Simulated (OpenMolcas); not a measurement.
Mo4+ with 6 ligands (hydrogen cyanide (N-bound)) in octahedral coordination (Oh). Ligand basis ANO-RCC-VDZP.

```
Program             : OpenMolcas
Method              : SS-CASPT2, IPEA 0.25 Eh, imaginary shift 0.1 Eh (closed shells correlated: 4s 4p and the ligand valence shells)
Basis               : ANO-RCC-VTZP [7s6p4d2f1g]
Scalar Hamiltonian  : DKH2, point nucleus
Active space        : 2 electrons in 5 orbitals (4d)
State averaging     : 2S+1 = 3 even, 10 roots; 2S+1 = 1 even, 15 roots
Spin-orbit coupling : state interaction with AMFI integrals over the reference wave functions
```

All ligands move together. At R = 2.03 Å the first state of the same spin is 40890 cm-1, and at R = 2.12 Å it is 33120 cm-1.

A third run gives 54320 cm-1. What distance was it run at?

With a power law R^-n the two known points give n = -ln(33120 / 40890) / ln(2.12 / 2.03) = 4.86. Then R = 2.03 × (40890 / 54320)^(1/4.86) = 1.915 Å. The run was at 1.91 Å, so the estimate is off by +0.005 Å.

Roots that are degenerate in the reference are averaged as groups; the widest CASPT2 spread within a group is 1000 cm-1 (the 3-fold group of multiplicity 1 near 46900 cm-1 above the lowest state of its run, R = 2.03). Shifts and gaps below about the spread of the groups concerned are not significant. Over all roots computed the reference weight is 0.56 to 0.57 in R = 1.91, 0.56 to 0.57 in R = 2.03, 0.56 to 0.57 in R = 2.12; a low but even weight reflects the number of correlated electrons. An orbital triplet at a regular site is open to Jahn-Teller coupling, which can distort the site and quench the lowest spin-orbit gaps and is left out. Ligand-to-metal charge-transfer states are missing. With no ligand orbital active B as a rule stays too high, so bands that hang on it stand too high and its fall with covalency is understated. With one d shell and no ligand orbital active, 10Dq can be off by a tenth or more. No π* orbital is active, which lowers the field, and the bond length is a model value, so 10Dq can be off either way by tens of per cent, and charge-transfer states below the high d-d states are missing. The least metal-like active orbital is 73 % on the metal (Löwdin) and no ligand orbital is active, so the numbers are rough (holds for R = 1.91). The least metal-like active orbital is 76 % on the metal (Löwdin) and no ligand orbital is active, so the numbers are rough (holds for R = 2.03). The least metal-like active orbital is 78 % on the metal (Löwdin) and no ligand orbital is active, so the numbers are rough (holds for R = 2.12). No measured value stands beside these numbers; the geometry is a model, was not optimised and need not be the one that this ion takes.

Cost: 3 timed runs behind this (inputs of 19 atoms) took 7 to 8 min of wall time each, on one thread of Arm Neoverse V2. Launch command: `OMP_NUM_THREADS=1 MOLCAS_MEM=2457 MOLCAS_PROJECT=a pymolcas a.inp > a.log`. The hosts were shared with other jobs, which can slow a run.
